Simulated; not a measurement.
Molecule: C₄H₈F (charge 0, doublet). It need not be the lowest isomer of its formula. 
Structure (B3LYP-D3(BJ)/def2-TZVP minimum search):
```
C
H 1 1.0924
H 1 1.0936 2 106.62
C 1 1.5251 2 110.07 3 -119.29
H 4 1.0913 1 111.26 2 58.74
H 4 1.0925 5 107.77 1 121.98
H 4 1.0927 5 107.76 6 115.89
C 1 1.5436 2 108.71 3 117.38
H 8 1.0940 1 109.45 2 -177.99
H 8 1.0960 9 106.91 1 117.64
C 8 1.4768 9 107.98 10 117.43
F 11 1.3555 8 115.66 9 -170.82
H 11 1.0837 12 112.30 8 150.93
```
Charge 0, spin multiplicity 2.

Basis-set convergence of Hartree-Fock and CCSD(T) correlation energies (hartree) with the program. Correlated levels leave the core frozen unless marked. Open shells are spin-unrestricted. Spin-orbit coupling is left out. No relativistic terms.

```json
[
 {"basis": "cc-pVDZ", "functions": "110", "E(HF)": "-255.53508", "E(corr, CCSD(T))": "-0.81100"},
 {"basis": "cc-pVTZ", "functions": "262", "E(HF)": "[?]", "E(corr, CCSD(T))": "[?]"}
]
```

Question: Complete the blanks.

Answer: 
- cc-pVTZ, E(HF): -255.61425
- cc-pVTZ, E(corr, CCSD(T)): -1.00063
